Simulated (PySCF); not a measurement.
r2SCAN on Ra⁶⁵⁺ (radium, charge +65)

Configuration: [Ar] 3d5, high-spin 6S determinant. Computed with PySCF 2.14 in an uncontracted even-tempered set (16 s from 19 bohr⁻², ratio 2.5; 10 p from 25 bohr⁻², ratio 2.5; 7 d from 25 bohr⁻², ratio 2.5; 4 f from 93 bohr⁻², ratio 2.7; 3 g from 140 bohr⁻², ratio 2.7), with no relativity, point nucleus.

```json
{"Total energy": "-18828.65 hartree", "One-electron energy": "-20962.95 hartree", "Hartree (Coulomb) energy": "2367.28 hartree", "Exchange-correlation energy": "-232.98 hartree", "Kinetic energy": "18831.58199 hartree", "⟨S²⟩": "8.7501", "⟨L²⟩": "0.000", "Sum of ⟨r⟩": "2.556 bohr", "Sum of ⟨r²⟩": "0.4019 bohr²", "Density at the nucleus (Gaussians lack the cusp)": "483000 bohr⁻³", "Spin density at the nucleus": "-21.0 bohr⁻³", "Time after the integrals": "roughly 6 core-seconds"}
```

```
shell  electrons  mean orbital energy (hartree)  rms radius, mean of both spins (bohr)
 1s α          1                    -3538.76498                                 0.0199
 1s β          1                    -3538.75715                                 0.0199
 2s α          1                     -745.33599                                 0.0775
 2s β          1                     -743.47410                                 0.0775
 2p α          3                     -726.51833                                 0.0664
 2p β          3                     -725.21298                                 0.0664
 3s α          1                     -291.78095                                  0.184
 3s β          1                     -290.47198                                  0.184
 3p α          3                     -283.76541                                  0.175
 3p β          3                     -282.22359                                  0.175
 3d α          5                     -270.21398                                  0.150
```

A non-relativistic calculation at this Z misses sizeable relativistic shifts. Spin-orbit coupling, which splits the p, d and f shells strongly at this Z, is absent. Spin-orbit coupling is strong in this species (close to jj coupling), so the high-spin LS determinant is a model state, not a physical level.
